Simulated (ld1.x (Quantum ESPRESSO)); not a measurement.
# Th: TM semilocal pseudisation with LDA (PZ), scalar-relativistic reference atom.

| Quantity | Value |
| --- | --- |
| Element | thorium (Th) |
| Generator | ld1.x (Quantum ESPRESSO) 7.5 |
| Type | norm-conserving Troullier–Martins (semilocal form) |
| Functional | LDA (PZ) |
| Relativity | scalar-relativistic |
| Frozen core | [Xe] 4f14 5d10 |
| Valence charge | 12 |
| Reference configuration | 5f0 6s2 6p6 6d2 7s2 7p0 |
| Partial waves | 6s (bound): rc 2.05 bohr; 6p (bound): rc 2.55 bohr; 5f (bound, empty): rc 1.45 bohr; 6d (bound): rc 4.20 bohr |
| Local potential | the d channel |
| Core correction | a·sin(br)/r model core inside 1.30 bohr |

Occupied shells without a wave of their own: 7s. They enter only through the test configuration that unscreens the potential, and ld1.x also counts them in the model core charge.

Calculated quality:

```json
{
  "Configuration tests": "8 of 9 tests not solved or not reliable (5 of them converged, to errors over 20 eV); not counted: 5f0 6s2 6p6 6d2 7s0 7p0 (converged, but collapsed or in another state, printed error +55.9 eV); 5f0 6s2 6p6 6d1 7s0 7p0 (converged, but collapsed or in another state, printed error +50.7 eV); 5f0 6s2 6p6 6d2 7s1 7p0 (converged, but collapsed or in another state, printed error +47.0 eV); 5 more"
}
```

The ghost test of this file was not conclusive. The potential misses its own reference levels by up to 33.9 eV, so it is not fit for use. ld1.x takes every shell without a wave as core, so the model core holds the 7s electrons as well and exchange and correlation see them twice. This cancels in the reference configuration, but the file is broken for other ones, and its errors say nothing about a proper core correction.

Generation and tests took about 2.8 s on one core of a shared server CPU.
